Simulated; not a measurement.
A set of 12 reactions (hydrogenolysis), with CCSD(T)/CBS values in kJ/mol:

```
                                                   reaction      ΔE
`C#CCS(=O)(=O)c1ccccc1` + H₂ → `CS(=O)(=O)c1ccccc1` + `C#C`   -49.9
         `C[SiH](F)N[SiH2]F` + H₂ → `C[SiH2]F` + `N[SiH2]F`    60.7
      `C[CH2][SnH2][SiH3]` + H₂ → `[CH3][SnH2][SiH3]` + CH₄   -77.3
                `C=COCc1ccccc1` + H₂ → `C=COC` + `c1ccccc1`   -56.0
`F[Si](Cl)(Cl)[O][GeH3]` + H₂ → `F[SiH](Cl)[O][GeH3]` + HCl    76.7
                          `OC([SiH3])S` + H₂ → `OCS` + SiH₄   -38.0
                        `NC(=O)[SiH3]` + H₂ → `NC=O` + SiH₄   -37.6
                      `Cc1ccccc1O` + H₂ → `Cc1ccccc1` + H₂O   -82.3
  `N[Si@H](Cl)[Si@@H](N)O` + H₂ → `N[SiH2][SiH](N)Cl` + H₂O    87.2
                            `OCB(O)O` + H₂ → `CB(O)O` + H₂O  -103.9
                  `[SiH3]OB(S)Cl` + H₂ → `SBCl` + `O[SiH3]`    99.5
                          `[SiH3]OP` + H₂ → PH₃ + `O[SiH3]`   -33.5
```

Program: an electronic-structure code. Geometries: PBE0-D4/def2-TZVP. ΔE: electronic, gas phase. CCSD(T)/CBS is the MP2 limit (def2-TZVPP, def2-QZVPP) plus CCSD(T) − MP2 in def2-TZVPP, frozen cores. This one scheme is used for every species. DFT in def2-TZVPP. B3LYP here is the variant with VWN-RPA as its local correlation; programs differ in this. def2 core potentials past Kr. For Ge, Sn outer-core shells are correlated without core-valence functions, which leaves a few kJ/mol of doubt a bond. Scalar relativity is left out up to krypton. Each species was taken in one conformer, which may not be the lowest.

**Question.** Give the mean, mean absolute and largest difference (level minus CCSD(T)/CBS, kJ/mol) for: r2SCAN-D4, B3LYP-D4, ωB97X-V, ωB97M-V, r2SCAN, HF/def2-TZVPP, MP2/def2-TZVPP, SCS-MP2/def2-TZVPP, CCSD/def2-TZVPP, HF/def2-QZVPP, SCS-MP2/def2-QZVPP, HF/CBS(def2), MP2/CBS(def2), CCSD/CBS(def2). (Best estimate.)

**Answer.** The calculation gave: 
| level | mean | mean absolute | largest |
| --- | --- | --- | --- |
| r2SCAN-D4 | 4.4 | 5.1 | 18.3 |
| B3LYP-D4 | 2.3 | 4.1 | 10.9 |
| ωB97X-V | 0.3 | 3.7 | 11.7 |
| ωB97M-V | 1.2 | 2.9 | 9.5 |
| r2SCAN | 2.4 | 4.6 | 17.0 |
| HF/def2-TZVPP | -18.3 | 18.3 | -35.3 |
| MP2/def2-TZVPP | 3.5 | 3.7 | 10.9 |
| SCS-MP2/def2-TZVPP | -0.5 | 2.6 | -6.6 |
| CCSD/def2-TZVPP | -5.7 | 5.7 | -10.7 |
| HF/def2-QZVPP | -18.1 | 18.1 | -35.2 |
| SCS-MP2/def2-QZVPP | 0.1 | 1.7 | 4.2 |
| HF/CBS(def2) | -18.1 | 18.1 | -35.2 |
| MP2/CBS(def2) | 4.8 | 5.3 | 10.0 |
| CCSD/CBS(def2) | -4.5 | 4.5 | -6.5 |

The largest T1 diagnostic in the set is 0.016, for `NC(=O)[SiH3]` (customary mark 0.02).

CCSD(T)/CBS is a level of theory with its own doubt, and the functionals carry their triple-zeta basis error, so these figures describe this set and don't rank the functionals.

Wall-clock times of runs on species here (2 to 20 atoms): PBE0-D4/def2-TZVPP single point (33 runs), 0.05 to 14 s each on 2 to 6 threads, plus one NVIDIA H100 GPU for 9 of the runs; wB97X-V/def2-TZVPP single point (33 runs), 0.15 to 12 s each on 2 to 6 threads, plus one NVIDIA H100 GPU for 9 of the runs; MP2/def2-QZVPP single point (22 runs), 3.8 to 39 s each on 2 to 6 threads, plus one NVIDIA H100 GPU for 8 of the runs; PBE0-D4/def2-TZVP vibrational analysis (26 runs), 0.15 s to 3.3 min each on 2 to 4 threads, plus one NVIDIA H100 GPU for 4 of the runs. They ran on various AMD EPYC, Arm Neoverse and Intel Xeon processors (where recorded). Some hosts and some GPUs were shared, and the program was a development build.
